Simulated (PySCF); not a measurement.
Compound: C6H4F2.
SMILES: `Fc1ccccc1F`

Level of theory: TDDFT CAM-B3LYP/def2-SVPD, vertical, gas phase, core orbitals frozen in the response in PySCF. Isolated species at its GFN2-xTB geometry, gas phase.

| state | E (eV) | λ (nm) | f | symmetry | main configurations (H = HOMO, L = LUMO) |
| --- | --- | --- | --- | --- | --- |
| S1 | 5.48 | 226.2 | 0.013 | A1 | H→L (67%), H-1→L+1 (32%) |
| S2 | 6.27 | 197.8 | 0.0001 | – | H→L+1 (50%), H-1→L (49%) |
| S3 | 6.98 | 177.7 | 0.0076 | B1 or B2 | H→L+3 (58%), H→L+2 (33%) |
| S4 | 7.21 | 171.9 | 0.595 | B1 or B2 | H-1→L (49%), H→L+1 (48%) |
| S5 | 7.24 | 171.1 | 0.574 | A1 | H-1→L+1 (66%), H→L (31%) |
| S6 | 7.35 | 168.6 | 0.0093 | B1 or B2 | H→L+2 (61%), H→L+3 (36%) |
| S7 | 7.49 | 165.6 | 0.0000 | – | H-1→L+2 (49%), H-1→L+3 (42%) |
| S8 | 7.67 | 161.7 | 0.0000 | – | H-1→L+3 (53%), H-1→L+2 (44%) |

Triplets (Tamm–Dancoff): T1 4.16 eV, H→L+1 (50%), H-1→L (46%); T2 4.68 eV, H→L (93%); T3 4.88 eV, H-1→L (52%), H→L+1 (47%).

The lowest singlet comes at 226 nm (529 kJ/mol) in the ultraviolet; it is weak; its leading configuration is HOMO→LUMO (67%). The strongest level in the table is S4 at 7.21 eV (172 nm, f = 0.595). Löwdin shares by element: HOMO carbon 71% or more (atoms not listed hold the other 29%); LUMO carbon 66% or more (atoms not listed hold the other 34%). The listed states span 2.19 eV, and the widest gap between neighbours is 0.79 eV (S1 to S2). Orbital energies (eV): HOMO-3 -12.23, HOMO-2 -11.94, HOMO-1 -9.10, HOMO -8.71, LUMO 0.32, LUMO+1 0.66, LUMO+2 1.48. Weighted by f, the mean energy of these states is 7.21 eV. Symmetry labels in C2v follow from the direction of the transition dipole and are given only for states with f of 0.002 or more; B1 and B2 swap with the choice of axes. Only the lowest 8 singlets were computed, as vertical energies without vibronic structure.

The TDDFT CAM-B3LYP/def2-SVPD run behind this (12 atoms in its input) took 53 s of wall time on one thread (processor not recorded).
